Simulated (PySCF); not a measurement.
# Calculated properties of `FC(F)(F)C1=CC=PC=C1`

Compound: C6H4F3P.
Numbering: `[F:1][C:2]([F:3])([F:4])[c:5]1[cH:6][cH:7][p:8][cH:9][cH:10]1` (hydrogens: H11 on C6; H12 on C7; H13 on C9; H14 on C10)

Among its groups: CF3 group and C–F bond.

GFN2-xTB geometry:

| Item | Value |
| --- | --- |
| Rotational constants A, B, C of the GFN2-xTB geometry | 2.715, 0.697, 0.613 GHz |

PBE0/def2-SVPD ground state and vertical TDDFT (core frozen in the response) (PySCF):

| Property | Result |
| --- | --- |
| Dipole moment | 1.48 D |
| HOMO energy | -7.75 eV |
| LUMO energy | -2.18 eV |
| HOMO–LUMO gap | 5.57 eV |
| Lowest singlet excitation | 4.81 eV (258 nm, f = 0.016) |
| Strongest line among the 8 lowest singlet transitions | S7 at 6.78 eV (183 nm, f = 0.494) |
| Lowest triplet excitation (Tamm–Dancoff) | 3.17 eV |
| Static isotropic polarisability | 93.9 au |
| Electronic spatial extent ⟨r²⟩ about the centre of nuclear charge | 1695 bohr² |

**PBE0/pcSseg-1 ground state and GIAO shieldings, non-relativistic (PySCF)**

| Item | Value |
| --- | --- |
| Lowest Hirshfeld atomic charge | -0.10 e on F1/F4/C7/C9 |
| Highest Hirshfeld atomic charge | +0.26 e on C2 |
| 13C chemical shifts (computed TMS as zero) by class | 166.1 (C7/C9), 136.7 (C5), 136.1 (C6/C10), 134.4 (C2) ppm |
| 1H chemical shifts (computed TMS as zero) by class | 9.47 (H12/H13), 8.55 (H11/H14) ppm |
| Isotropic shieldings of nuclei other than C and H, by class | 248 (F1/F3/F4), 62 (P8) ppm |
| Mayer bond orders between heavy atoms | F1–C2 0.99, C2–F3 0.99, C2–F4 1.00, C2–C5 1.01, C5–C6 1.40, C6–C7 1.46, C7–P8 1.32, P8–C9 1.30, C9–C10 1.48, C10–C5 1.36 |

Monoisotopic mass (most abundant isotopes): 164.0003 u.

The principal polarisabilities are 61.3, 97.7 and 122.8 au; their mean is the isotropic value. With B = h/(8π²I), that is 505.379 GHz u Å² over I, the principal moments of inertia are 186.1, 725.6 and 824.0 u Å² (most abundant isotopes). No computed singlet falls in the visible range (750 to 380 nm, 1.65 to 3.26 eV); S1 lies 1.55 eV above its blue end. The rotational constants make it an asymmetric top with κ = (2B − A − C)/(A − C) = -0.92, nearer the prolate limit (−1). The largest Löwdin shares of the LUMO are 0.35 on P8, 0.16 on C5, 0.14 on C7 and 0.13 on C9. S1 lies 0.76 eV below the HOMO–LUMO gap; its leading configuration is HOMO−1→LUMO, weight 0.99. The dipole matches unit charges of opposite sign 0.31 Å apart (1 e·Å = 4.8032 D). The polarisability is 13.92 Å³ as a volume (1 au = 0.148185 Å³), or 1.15 au for each of the 82 electrons.

Geometry: GFN2-xTB; no solvent or vibrations. NMR classes are plain means over equivalent atoms (diastereotopic ones count apart unless rotation or inversion swaps them), as if these changed places fast; in this geometry the members of some classes differ.

Conformer computed: `[F:1][C:2]([F:3])([F:4])[c:5]1[cH:6][cH:7][p:8][cH:9][cH:10]1`: F1–C2–C5–C6 132°.

Wall times with 14 atoms in the input: PBE0/pcSseg-1 NMR shielding, 37 s on one thread of Arm Neoverse V1; TDDFT PBE0/def2-SVPD, 40 s on one thread (processor not recorded). This isn't a like-for-like benchmark. Some hosts were shared, so the times are rough.
